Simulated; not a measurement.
A made-up structure of CH$_{4}$BClSi, singlet:

| atom | x (Å) | y (Å) | z (Å) |
| --- | --- | --- | --- |
| C1 | 0.1898 | -0.0054 | -0.0255 |
| B2 | -0.0217 | 1.4664 | -0.3254 |
| Si3 | -0.1976 | -1.7062 | 0.6749 |
| Cl4 | -0.5337 | -3.0979 | -0.8265 |
| H5 | -1.0573 | 1.6460 | -0.7920 |
| H6 | -0.0270 | 2.0257 | 0.6794 |
| H7 | 0.7870 | 1.9349 | -0.9955 |
| H8 | 0.8524 | -2.2072 | 1.5992 |

It is relaxed with PBE-D4/def2-SVP and then PBE0-D4/def2-TZVP. Atoms count as bonded within 1.22 times the sum of their covalent radii (H–H: 0.88 Å). The end point is not checked to be a true minimum.

(1) Does its bonding change? (A judgement: the text doesn't fix the answer.)

Answers

(1) The calculation gives: Yes. Formed: C1–H6; broken: B2–H6.

Where it ends: The first stage lowers the energy by 3.45 eV in 24 steps. It ends as CH₄BClSi ([BH2][CH][SiH][Cl]):
| atom | x (Å) | y (Å) | z (Å) |
| --- | --- | --- | --- |
| C1 | 0.3775 | 0.4311 | 0.4467 |
| B2 | -0.1268 | 1.2646 | -0.7026 |
| Si3 | 0.0302 | -1.2400 | 0.5418 |
| Cl4 | -1.0540 | -2.2652 | -0.8166 |
| H5 | -0.7838 | 0.7669 | -1.5744 |
| H6 | 0.9759 | 0.8404 | 1.2583 |
| H7 | 0.1183 | 2.4364 | -0.7668 |
| H8 | 0.4546 | -2.1778 | 1.6023 |

Labels in which every atom is bracketed show which atoms are joined, not bond orders.

For scale, one of the runs: PBE0-D4/def2-TZVP relaxation, 160 basis functions, launched by `dft run in.yaml --threads 2 --pin off --events-out ev --progress --plain --max-ram 4352MiB`. Hardware: 2 CPU threads of an Intel Xeon Platinum 8259CL, shared host. Wall time about 51 s.
